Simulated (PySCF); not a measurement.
The aim was a calculation of beryllium atom (Be), singlet with CASSCF/STO-3G in PySCF, with all electrons and all orbitals active.

Input for PySCF:
```python
from pyscf import gto, scf, mcscf
import numpy

mol = gto.Mole()
mol.atom = '''
    Be    0.00000000    0.00000000    0.00000000
'''
mol.basis = 'sto-3g'
mol.verbose = 4
mol.build()

mf = scf.RHF(mol)
mf.kernel()
mc = mcscf.CASSCF(mf, 6, 4)
mc.fix_spin_(ss=0.0)
mc.kernel()
occ = numpy.linalg.eigvalsh(mc.fcisolver.make_rdm1(mc.ci, mc.ncas, mc.nelecas))[::-1]
ss = mc.fcisolver.spin_square(mc.ci, mc.ncas, mc.nelecas)[0]
print('natural occupations', occ.round(4), ' <S^2>', round(ss, 4))
```

What the program printed (banner, timings and long lists left out):

```
[INPUT] num. electrons = 4
[INPUT] charge = 0
[INPUT] spin (= nelec alpha-beta = 2S) = 0
[INPUT] symmetry False subgroup None
[INPUT] Mole.unit = angstrom
[INPUT] Symbol           X                Y                Z      unit          X                Y                Z       unit  Magmom
[INPUT]  1 Be     0.000000000000   0.000000000000   0.000000000000 AA    0.000000000000   0.000000000000   0.000000000000 Bohr   0.0

nuclear repulsion = 0
number of shells = 3
number of NR pGTOs = 15
number of NR cGTOs = 5
basis = sto-3g
ecp = {}

******** <class 'pyscf.scf.hf.RHF'> ********
method = RHF
initial guess = minao
damping factor = 0
level_shift factor = 0
DIIS = <class 'pyscf.scf.diis.CDIIS'>
diis_start_cycle = 1
diis_space = 8
diis_damp = 0
SCF conv_tol = 1e-09
SCF conv_tol_grad = None
SCF max_cycles = 50
direct_scf = True
direct_scf_tol = 1e-13
Set gradient conv threshold to 3.16228e-05
Initial guess from minao.
init E= -14.3355292058976
  HOMO = -0.263388555465395  LUMO = 0.204604843192703  gap/eV = 12.73475
cycle= 1 E= -14.351880476202  delta_E= -0.0164  |g|=    0  |ddm|= 0.0518
  HOMO = -0.254037693796756  LUMO = 0.221085957259171  gap/eV = 12.92877
cycle= 2 E= -14.351880476202  delta_E= 3.55e-15  |g|= 6.14e-16  |ddm|= 9.36e-16
  HOMO = -0.254037693796755  LUMO = 0.221085957259171  gap/eV = 12.92877
Extra cycle  E= -14.351880476202  delta_E= -3.55e-15  |g|=    0  |ddm|= 8.67e-16
converged SCF energy = -14.351880476202
Traceback (most recent call last):
  File "input.py", line 16, in <module>
    mc.kernel()
  File "site-packages/pyscf/mcscf/mc1step.py", line 870, in kernel
  File "site-packages/pyscf/mcscf/casci.py", line 878, in check_sanity
AssertionError
```

What went wrong, and how is it mended?

The active space reaches past the basis: 6 orbitals are asked for, but STO-3G gives Be only 5 functions. The run stops with an error: `AssertionError`. Mend: 5 orbitals.
```diff
 mf.kernel()
-mc = mcscf.CASSCF(mf, 6, 4)
+mc = mcscf.CASSCF(mf, 5, 4)
 mc.fix_spin_(ss=0.0)
```
The mended run converges to -14.40366 Eh.
